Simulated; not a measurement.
A set of 12 reactions (group exchange), with CCSD(T)/CBS values in kJ/mol:

```json
{"reaction": "`N[Si@@H]1S[C@@H]1F` + CH₄ → `C[Si@H]1S[C@H]1F` + NH₃", "ΔE": "59.5"}
{"reaction": "`B[SiH](F)I` + `CC` → `CC[SiH](F)I` + BH₃", "ΔE": "-12.9"}
{"reaction": "`N[Si](N)([AlH2])[SiH3]` + `[Cl][InH2]` → `[AlH2][InH][Cl]` + `N[SiH](N)[SiH3]`", "ΔE": "-67.3"}
{"reaction": "`OC1=C(CCl)C1` + `C[O][AlH2]` → `[AlH2][O]CCCl` + `OC1=CC1`", "ΔE": "-3.2"}
{"reaction": "`C[Si](F)(F)[O][AlH2]` + `C=CCC` → `C=[CH][AlH2]` + `CCO[Si](C)(F)F`", "ΔE": "213.1"}
{"reaction": "`N[Si](N)(Cl)Br` + `C=C` → `C=C[Si](N)(N)Cl` + HBr", "ΔE": "94.0"}
{"reaction": "`B[Te]C` + `CC` → `CC[Te]C` + BH₃", "ΔE": "122.7"}
{"reaction": "`C[O][In]([OH])[SH]` + `C=CBr` → `[OH][InH][SH]` + `C=C(Br)OC`", "ΔE": "70.1"}
{"reaction": "`O=CB[SiH3]` + `C=[CH][AlH2]` → `[AlH2]/[CH]=C/B[SiH3]` + `C=O`", "ΔE": "-18.0"}
{"reaction": "`C[Se]C` + `CC=S` → `C[Se]CC=S` + CH₄", "ΔE": "-21.7"}
{"reaction": "`CC(N)(F)C=O` + `COCO` → `O=CCOCO` + `CC(N)F`", "ΔE": "-8.5"}
{"reaction": "`[O]=[Nb]([OH])([OH])[OH]` + CH₄ → `[CH3][Nb](=[O])([OH])[OH]` + H₂O", "ΔE": "141.2"}
```

Program: an electronic-structure code. Geometries: PBE0-D4/def2-TZVP. ΔE: electronic, gas phase. CCSD(T)/CBS adds triple-zeta CCSD(T) − MP2 to the extrapolated MP2 energy (def2 sets, frozen cores). This one scheme is used for every species. Functionals use def2-TZVPP. B3LYP here is the variant with VWN-RPA as its local correlation; programs differ in this. Elements past krypton have def2 core potentials. For Br, I, In, Nb, Se, Te outer-core shells are correlated without core-valence functions, which leaves a few kJ/mol of doubt a bond. Scalar relativity is left out up to krypton. One conformer a species, not always the lowest. Close contacts that the SMILES don't draw, and that count in the energies: I···B 2.62 Å in `B[SiH](F)I`.

Q: Give the mean, mean absolute and largest difference (level minus CCSD(T)/CBS, kJ/mol) for: PBE-D4, r2SCAN-D4, B3LYP-D4, ωB97X-V, ωB97M-V, r2SCAN, PBE0, HF/def2-TZVPP, SCS-MP2/def2-TZVPP, CCSD/def2-TZVPP, HF/def2-QZVPP, MP2/def2-QZVPP, HF/CBS(def2), CCSD/CBS(def2). (Best estimate.)

A: The calculation gave: 
```tsv
level	mean	mean absolute	largest
PBE-D4	2.7	11.7	30.8
r2SCAN-D4	3.4	8.1	-18.5
B3LYP-D4	0.3	5.1	-14.0
ωB97X-V	-0.2	5.0	-14.3
ωB97M-V	-0.7	3.6	-15.9
r2SCAN	3.9	8.2	-18.0
PBE0	2.4	8.1	20.4
HF/def2-TZVPP	-1.4	11.5	-34.6
SCS-MP2/def2-TZVPP	-0.5	3.8	-8.8
CCSD/def2-TZVPP	-0.7	2.6	6.5
HF/def2-QZVPP	-1.3	11.6	-35.1
MP2/def2-QZVPP	0.1	3.4	8.4
HF/CBS(def2)	-1.3	11.6	-35.2
CCSD/CBS(def2)	-0.5	2.4	-6.3
```

The largest T1 diagnostic in the set is 0.022, for `[O]=[Nb]([OH])([OH])[OH]` (customary mark 0.02).

CCSD(T)/CBS is a level of theory with its own doubt, and the functionals carry their triple-zeta basis error, so these figures describe this set and don't rank the functionals.

Wall-clock times of runs on species here (2 to 15 atoms): PBE-D4/def2-TZVPP single point (43 runs), 0.25 to 4.3 s each on 2 to 4 threads, plus one NVIDIA H100 GPU for 2 of the runs; B3LYP-D4/def2-TZVPP single point (43 runs), 0.25 to 9.5 s each on 2 to 4 threads, plus one NVIDIA H100 GPU for 2 of the runs; B97M-V/def2-TZVPP single point (27 runs), 0.55 to 13 s each on 2 to 4 threads; wB97M-V/def2-TZVPP single point (43 runs), 0.55 to 21 s each on 2 to 4 threads, plus one NVIDIA H100 GPU for 2 of the runs; PBE0-D4/def2-TZVP relaxation (43 runs), 0.8 s to 2.2 min each on 2 to 4 threads, plus one NVIDIA H100 GPU for 4 of the runs; PBE0-D4/def2-TZVP vibrational analysis (27 runs), 0.8 s to 3.1 min each on 2 to 4 threads. They ran on various AMD EPYC, Arm Neoverse and Intel Xeon processors (where recorded). Some hosts and some GPUs were shared, and the program was a development build.
